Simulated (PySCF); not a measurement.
A series of related compounds: SMILES [Cl][Hf+]1234([Cl])([Cl])<-[cH]5[cH]->1[cH]->2[cH-]->3[cH]->45, C₅H₅Cl₃Hf; SMILES [F][Hf+]1234([F])([F])<-[cH]5[cH]->1[cH]->2[cH-]->3[cH]->45, C₅H₅F₃Hf; `[H][Hf+]1234([H])([H])<-[cH]5[cH]->1[cH]->2[cH-]->3[cH]->45`, C₅H₈Hf.

Gas phase, scalar relativity only through the core potential, a single conformation, rapidly exchanging positions averaged. PBE0-D3(BJ)/def2-SVP structure; shieldings: GIAO PBE0/pcSseg-1 (def2-TZVP on Hf); PySCF 2.14.0 with density-fitted response routines.

Chemical shifts δ = σref − σ; $^{13}$C vs TMS, all at this level.

Problem. How does the $^{13}$C shift change along the series?

Solution. 
```json
{"compound": "HfCpCl3", "change": "base", "δ (ppm)": "120.5", "HOMO–LUMO gap (eV)": "6.31"}
{"compound": "HfCpF3", "change": "ligand (all three): Cl to F", "δ (ppm)": "119.7", "HOMO–LUMO gap (eV)": "7.25"}
{"compound": "HfCpH3", "change": "ligand (all three): Cl to H", "δ (ppm)": "117.0", "HOMO–LUMO gap (eV)": "6.19"}
```

Hf is described by an effective core potential, so it has no shielding of its own here; spin–orbit effects on the atoms bonded to it, which can be large, are absent, and the values of these neighbours are rough.

Timing: 3 timed runs behind this (PBE0/pcSseg-1 Hf:def2-TZVP NMR shielding; inputs of 14 atoms) took 38 s to 2.3 min of wall time each, on one thread of Arm Neoverse V1 or Intel Xeon at 2.5 GHz. The hosts were shared with other jobs, which can slow a run.
